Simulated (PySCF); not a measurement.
C2H3BClNO2. Atoms are numbered in the order given.

```xyz
10

B      0.1414     0.5145     0.0000
Cl     1.9120     0.5947     0.0000
N     -0.5196    -0.7551     0.0000
C     -0.4597    -1.9621     0.0000
O     -0.4917    -3.1302     0.0000
O     -0.5317     1.6733     0.0000
C     -1.9468     1.7674     0.0000
H     -2.2629     2.3261     0.8935
H     -2.2629     2.3261    -0.8935
H     -2.4220     0.7743     0.0000
```
Charge 0, spin multiplicity 1.

Coordinates come from a r2SCAN-D4/def2-SVP optimisation. This is a generated structure with no PubChem entry under its InChIKey; it may be hypothetical. One conformer was computed; it need not be the lowest.

Computed with PySCF with ωB97X/def2-TZVP.

ESP charges are fitted to the potential on shells at 1.4 to 2.0 van der Waals radii. Atomic charges (e):

```tsv
atom	meta-Löwdin	ESP fit	Mulliken	Löwdin	IAO
B1	0.37	0.42	0.33	-1.16	0.43
Cl2	-0.12	-0.17	?	0.55	-0.12
N3	-0.35	-0.28	?	0.25	-0.43
C4	0.55	0.46	?	-0.25	0.59
O5	-0.34	-0.30	?	0.20	-0.35
O6	-0.36	-0.32	-0.25	0.35	-0.39
C7	-0.11	-0.12	-0.16	-0.28	-0.19
H8	0.12	0.12	0.13	0.12	0.15
H9	0.12	0.12	0.13	0.12	0.15
H10	0.11	0.06	0.12	0.12	0.14
```

Task: Some entries are withheld; supply them. (The exact figures need the calculation; the answer reports its results.)

Result: 
- Cl2, Mulliken: -0.15
- N3, Mulliken: -0.35
- C4, Mulliken: 0.44
- O5, Mulliken: -0.24

Task: Give the Mayer and Wiberg (Löwdin basis) orders of the bonds. (Estimate from the structure and the level; the computed values follow.)

Result: 
| bond | Mayer | Wiberg |
|---|---|---|
| B1–Cl2 | 1.26 | 2.07 |
| B1–N3 | 1.07 | 1.45 |
| N3–C4 | 2.05 | 2.32 |
| C4–O5 | 2.11 | 2.86 |
| B1–O6 | 1.40 | 1.93 |
| O6–C7 | 0.87 | 1.37 |
| C7–H8 | 0.98 | 0.94 |
| C7–H9 | 0.98 | 0.94 |
| C7–H10 | 0.97 | 0.92 |
